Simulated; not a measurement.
All-electron atom: Fr3+ in [Hg] 6p4. Calculated with a radial shooting solver on a logarithmic mesh with Libxc functionals: scalar-relativistic Kohn-Sham, PBEsol, spin-unpolarised, spherical densities, finite nucleus; Fermi nuclear charge, rms radius 5.6951 fm.

Unscreened Slater integrals over Kohn-Sham orbitals (hartree). Empty in this configuration: 7s.

integral       value
F0(6p,6p)    0.43460
F2(6p,6p)    0.23941
F0(6p,6s)    0.47191
G1(6p,6s)    0.29814
F0(6p,5d)    0.52794
F2(6p,5d)    0.17763
G1(6p,5d)   0.058723
G3(6p,5d)   0.054079
F0(6p,5p)    0.54125
F2(6p,5p)    0.14724
G0(6p,5p)   0.025619
G2(6p,5p)   0.035189
F0(6p,7s)    0.29008
G1(6p,7s)   0.034925
F0(6s,6s)    0.52662
F0(6s,5d)    0.61898
G2(6s,5d)    0.11635
F0(6s,5p)    0.63996
G1(6s,5p)   0.054447
F0(6s,7s)    0.29920
G0(6s,7s)   0.016795
F0(5d,5d)    0.87403
F2(5d,5d)    0.46268
F4(5d,5d)    0.31310
F0(5d,5p)    0.95185
F2(5d,5p)    0.49309
G1(5d,5p)    0.61015
G3(5d,5p)    0.38317
F0(5d,7s)    0.31622
G2(5d,7s)   0.016377
F0(5p,5p)     1.0603
F2(5p,5p)    0.57285
F0(5p,7s)    0.32061
G1(5p,7s)  0.0098635
F0(7s,7s)    0.24380

Derived for the open shells (J is the average intra-shell exchange parameter used in DFT+U). 6p: J = F2/5 = 0.04788 hartree.

Cost: the run behind this took 0.15 s on one thread of Arm Neoverse V2. The host was shared with other jobs.
